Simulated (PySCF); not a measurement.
Input for PySCF:
```python
from pyscf import gto, scf, mcscf
import numpy

mol = gto.M(
    atom='''
Si    0.476955   -0.413829    0.474569
C     1.929812    0.218093   -0.574542
C    -1.129989   -0.048857   -0.439849
C    -2.143436    0.648106    0.048646
H     0.603731   -1.867510    0.658795
H     0.470411    0.252972    1.781937
H     1.865520    1.290451   -0.737781
H     2.879658    0.015378   -0.088771
H     1.951792   -0.261306   -1.549382
H    -1.224698   -0.444041   -1.445680
H    -3.048514    0.836226   -0.510229
H    -2.113590    1.067393    1.041617
''',
    basis='sto-3g',
    charge=0,
    spin=0,
    verbose=3,
)

mf = scf.RHF(mol)
mf.kernel()
mc = mcscf.CASSCF(mf, 6, 6)
mc.fix_spin_(ss=0.0)
mc = mc.state_average_([0.5, 0.5])
mc.kernel()
```

Question: What does this run give for the SCF-reference HOMO-LUMO gap, SCF-reference HOMO energy, SCF-reference Mulliken (on the basis functions themselves) charges in atom order, nuclear repulsion energy?

Answer: 
```yaml
SCF-reference HOMO-LUMO gap: 17.17 eV
SCF-reference HOMO energy: -8.47 eV
SCF-reference Mulliken (on the basis functions themselves) charges in atom order: Si1 0.76, C2 -0.36, C3 -0.25, C4 -0.14, H5 -0.16, H6 -0.16, H7 0.05, H8 0.05, H9 0.05, H10 0.05, H11 0.06, H12 0.05
nuclear_repulsion_energy: 154.3222 Eh
```
